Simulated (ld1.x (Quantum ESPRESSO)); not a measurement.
## Configuration tests for Lr (TM)

ld1.x (Quantum ESPRESSO) 7.5 input, shortened:

```
&input
   title='Lr', zed=103., rel=1, dft='PBESOL', iswitch=3,
   config='[Rn] 5f14 6d0 7s0 7p0'
 /
 &inputp
   pseudotype=2, tm=.true., lloc=0,
   nlcc=.true., new_core_ps=.true.
 /
4
6P  2  1   6.00   0.00  1.85  1.85  0.0
6D  3  2   0.00   0.00  2.00  2.00  0.0
5F  4  3  14.00   0.00  0.95  0.95  0.0
6S  1  0   2.00   0.00  1.55  1.55  0.0
 &test
   configts(1)='5f14 6s2 6p6 6d0 7s0 7p0'
 /
```

Energies are relative to the spin-unpolarised reference configuration 5f14 6s2 6p6 6d0 7s0 7p0; without spin polarisation the order of configurations can differ from experiment.

(1) Give the all-electron excitation energy and the error of the potential for: 5f14 6s2 6p6 6d0 7s2 7p1; 5f14 6s2 6p6 6d0 7s2 7p0; 5f14 6s2 6p6 6d0 7s1 7p0; 5f13 6s2 6p6 6d0 7s2 7p1; 5f14 6s2 6p6 6d1 7s1 7p1; 5f14 6s2 6p5 6d0 7s2 7p1; 5f14 6s2 6p6 6d1 7s1 7p0.

## Answers

(1)

```json
{"valence configuration": "5f14 6s2 6p6 6d0 7s2 7p1", "charge": "0", "ΔE all-electron (eV)": "-40.484", "error AE − PS (meV)": "+1029"}
{"valence configuration": "5f14 6s2 6p6 6d0 7s2 7p0", "charge": "+1", "ΔE all-electron (eV)": "-36.630", "error AE − PS (meV)": "+1128"}
{"valence configuration": "5f14 6s2 6p6 6d0 7s1 7p0", "charge": "+2", "ΔE all-electron (eV)": "-21.789", "error AE − PS (meV)": "+716"}
{"valence configuration": "5f13 6s2 6p6 6d0 7s2 7p1", "charge": "+1", "ΔE all-electron (eV)": "-19.170", "error AE − PS (meV)": "+1867"}
{"valence configuration": "5f14 6s2 6p6 6d1 7s1 7p1", "charge": "0", "ΔE all-electron (eV)": "-36.817", "error AE − PS (meV)": "+508"}
{"valence configuration": "5f14 6s2 6p5 6d0 7s2 7p1", "charge": "+1", "ΔE all-electron (eV)": "-2.706", "error AE − PS (meV)": "+1508"}
{"valence configuration": "5f14 6s2 6p6 6d1 7s1 7p0", "charge": "+1", "ΔE all-electron (eV)": "-33.111", "error AE − PS (meV)": "+539"}
```

Timing: the run behind this took 3.3 s of wall time on one thread (processor not recorded).
